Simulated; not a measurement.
Excited configurations of Es3+: one electron is placed in a higher orbital outside [Rn] 5f9. The ground configuration is [Rn] 5f10. Calculated with a radial shooting solver on a logarithmic mesh with Libxc functionals: Dirac Kohn-Sham, LDA (Slater exchange, Perdew-Wang correlation), spin-unpolarised, spherical densities, point nucleus; open shells fill j = l - 1/2 first. Excitation = E - E(ground); binding = E(ion) - E, where the ion is the core of charge +4; n* = 4/sqrt(2 binding) in atomic units, and the quantum defect is n - n*.

outer orbital  excitation (eV)  binding (eV)     n*  quantum defect  eigenvalue (eV)  <r> (bohr)
6d3/2                    9.805        30.962  2.652           3.348          -25.958       2.198
6f5/2                   26.801        13.966  3.948           2.052          -11.738       4.340
7s1/2                   10.491        30.276  2.681           4.319          -26.613       2.865
7p1/2                   16.194        24.573  2.976           4.024          -21.472       3.271
7d3/2                   25.581        15.186  3.786           3.214          -13.287       4.852

Estimate the row for 7f5/2.

Answer. excitation (eV) 31.643; binding (eV) 9.124; n* 4.885; quantum defect 2.115; eigenvalue (eV) -7.938; <r> (bohr) 7.625. The Delta-SCF ionisation energy is 40.767 eV (NIST Atomic Spectra Database: 38.8 eV, semi-empirical). Self-interaction in the functional shifts the binding energies and quantum defects, so they are the method's values and not measured ones. Spin polarisation and multiplet splitting are left out, so open shells lie too high by an amount that depends on their filling.

Beside tabulated values, note that spin-unpolarised runs miss the spin-polarisation part of the exchange energy of open shells.

Cost: 8 timed runs behind this took 0.28 to 0.33 s of wall time each (median 0.31 s), on one thread (processor not recorded).
